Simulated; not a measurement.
Born–Oppenheimer molecular dynamics of C₂H₅OSi (9 atoms, charge 1, multiplicity 1). It starts at the highest image of a converged band. Of that band: Neighbouring images differ by up to 3.2 eV, so the band resolves the path poorly. A vibrational analysis at the climbing image gives one clearly imaginary mode, 2160i cm⁻¹: a first-order saddle point.

Computed with UKS B3LYP-D4/def2-SVP.

```
ensemble                      : NVE (velocity Verlet)
time step                     : 0.5 fs
steps asked                   : 200
starting velocities drawn for : 300 K
seed                          : 7253
```

First frame:

```xyz
9
Properties=species:S:1:pos:R:3
C -0.588 1.598 -0.159
O 0.213 0.530 0.418
C 0.285 -0.759 -0.079
Si 1.367 -2.028 0.680
H -0.631 0.838 1.099
H -0.152 2.572 0.076
H -1.132 1.331 -1.071
H -0.057 -0.808 -1.125
H 0.695 -3.273 0.160
```

(1) How far do the bonds stretch over the last three quarters of this one trajectory? (Pairs bonded in most of those frames.)

Answers

(1) 
```csv
bond,mean (Å),spread (Å),shortest,longest
C1–O2,1.544,0.068,1.43,1.68
C1–H5,1.233,0.179,0.91,1.53
C1–H6,1.105,0.026,1.05,1.15
C1–H7,1.119,0.056,1.01,1.22
O2–C3,1.287,0.065,1.17,1.40
C3–Si4,2.049,0.093,1.92,2.22
C3–H8,1.130,0.035,1.06,1.23
Si4–H9,1.546,0.047,1.47,1.63
```

Mean temperature of the second half: 2383 K. The conserved energy stayed within 2.8 meV per atom of its start (net change -0.32 meV per atom), so there is no drift, though single steps change it by up to 22 meV in the whole system, a sign of fast motions only just resolved. The kinetic energy rose, since the run started high on the potential surface and went downhill. A run of 0.1 ps of so small a system gives no equilibrium averages. The orbitals were unrestricted but ended closed-shell.

The run took 5.6 min on 2 threads of INTEL(R) XEON(R) PLATINUM 8581C CPU @ 2.30GHz (Emerald Rapids), with other jobs on the host, peak memory 0.26 GiB.
